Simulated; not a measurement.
All-electron atom: Ce III in [Kr] 4d10 4f2 5s2 5p5 5d1 (not the ground configuration). Method: Dirac Kohn-Sham, PW91, spin-unpolarised, spherical densities, finite nucleus; open shells fill j = l - 1/2 first; Fermi nuclear charge, rms radius 4.8771 fm; computed with a radial shooting solver on a logarithmic mesh with Libxc functionals.

Normalised radial functions P(r) = r R(r) (large component), r in bohr:

r,4d5/2,5d3/2,5d5/2
0.003732,0.0002,0.0001,0.0000
0.005018,0.0004,0.0002,0.0001
0.006693,0.0009,0.0003,0.0002
0.008998,0.0021,0.0007,0.0006
0.0121,0.0047,0.0016,0.0013
0.01614,0.0102,0.0033,0.0028
0.02169,0.0222,0.0070,0.0061
0.02917,0.0466,0.0143,0.0129
0.0389,0.0918,0.0276,0.0254
0.0523,0.1740,0.0513,0.0481
0.07032,0.3047,0.0884,0.0842
0.09379,0.4751,0.1356,0.1308
0.1261,0.6501,0.1816,0.1777
0.1682,0.7187,0.1942,0.1931
0.2261,0.5418,0.1338,0.1377
0.304,0.0386,-0.0174,-0.0088
0.4055,-0.6348,-0.2013,-0.1920
0.5451,-1.1728,-0.3058,-0.3023
0.7329,-1.2459,-0.2106,-0.2176
0.9775,-0.9076,0.0664,0.0506
1.314,-0.4548,0.4080,0.3901
1.767,-0.1517,0.6418,0.6302
2.357,-0.0324,0.6697,0.6681
3.169,-0.0035,0.5146,0.5213
4.226,-0.0002,0.2973,0.3060
5.682,0.0000,0.1175,0.1233
7.639,0.0000,0.0255,0.0273

4d5/2: eigenvalue -117.54 eV, 1 radial node at r = 0.309 bohr, <r> = 0.753 bohr, 90 % of the charge inside 1.13 bohr. 5d3/2: eigenvalue -14.686 eV, 2 radial nodes at r = 0.296, 0.922 bohr, <r> = 2.59 bohr, 90 % of the charge inside 3.93 bohr. 5d5/2 (empty): eigenvalue -14.442 eV, 2 radial nodes at r = 0.300, 0.934 bohr, <r> = 2.62 bohr, 90 % of the charge inside 3.99 bohr.

Cost: the calculation behind this needed 0.12 s (wall time) on one thread (processor not recorded).
